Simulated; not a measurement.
Mean bond length (Å) of eight silicon and germanium compounds: PBE-D3(BJ) beside PBE0-D3(BJ), computed with an electronic-structure code for isolated molecules in the bases named; differences from unrounded values. The eight are the first of their class met in an unordered collection, after screening for sound electronic states; none was chosen by its value. Each level has its own optimised geometry.

| molecule | basis | PBE0-D3(BJ) | PBE-D3(BJ) | difference |
|---|---|---|---|---|
| CH₇ClO₂Si₂, SMILES O[Si@H](C)[Si@H](O)Cl | def2-SVP | 1.489 | ? | ? |
| Ge(H)2(Cl)(Et) (C₂H₇ClGe), SMILES C[CH2][GeH2][Cl] | def2-SVP | 1.423 | 1.434 | 0.011 |
| Si(H)(Br)(Me)(vinyl) (C3H7BrSi), SMILES C=C[SiH](C)Br | def2-SVP | 1.400 | ? | ? |
| Ge(Cl)(OH)2(OMe) (CH5ClGeO3), SMILES [OH][Ge]([OH])([O]C)[Cl] | def2-SVP | 1.404 | 1.421 | 0.017 |
| Ge(F)(Br)2(NH2) (Br2FGeH2N), SMILES [NH2][Ge]([F])([Br])[Br] | def2-SVP | 1.687 | 1.707 | 0.020 |
| CH5NO2Si2, SMILES N#CO[SiH2][SiH2]O | def2-SVP | 1.513 | ? | ? |
| CH₆FNOSi₂, SMILES C1[Si@@H]([Si@@H](O1)N)F | def2-SVP | 1.496 | 1.509 | 0.013 |
| C2H4F2Si2, SMILES F[SiH](F)C#C[SiH3] | def2-SVP | 1.561 | 1.572 | 0.011 |

Task: Fill in the missing entries. (Estimate from the structure and the level; the computed values follow.)

Result: 
- CH5NO2Si2, SMILES N#CO[SiH2][SiH2]O, PBE-D3(BJ): 1.526
- CH5NO2Si2, SMILES N#CO[SiH2][SiH2]O, difference: 0.013
- Si(H)(Br)(Me)(vinyl) (C3H7BrSi), SMILES C=C[SiH](C)Br, PBE-D3(BJ): 1.410
- Si(H)(Br)(Me)(vinyl) (C3H7BrSi), SMILES C=C[SiH](C)Br, difference: 0.010
- CH₇ClO₂Si₂, SMILES O[Si@H](C)[Si@H](O)Cl, PBE-D3(BJ): 1.501
- CH₇ClO₂Si₂, SMILES O[Si@H](C)[Si@H](O)Cl, difference: 0.012

PBE-D3(BJ) lies below PBE0-D3(BJ) in 0 and above it in 8 of the eight; the mean signed difference is 0.013 and the largest 0.020 Å.
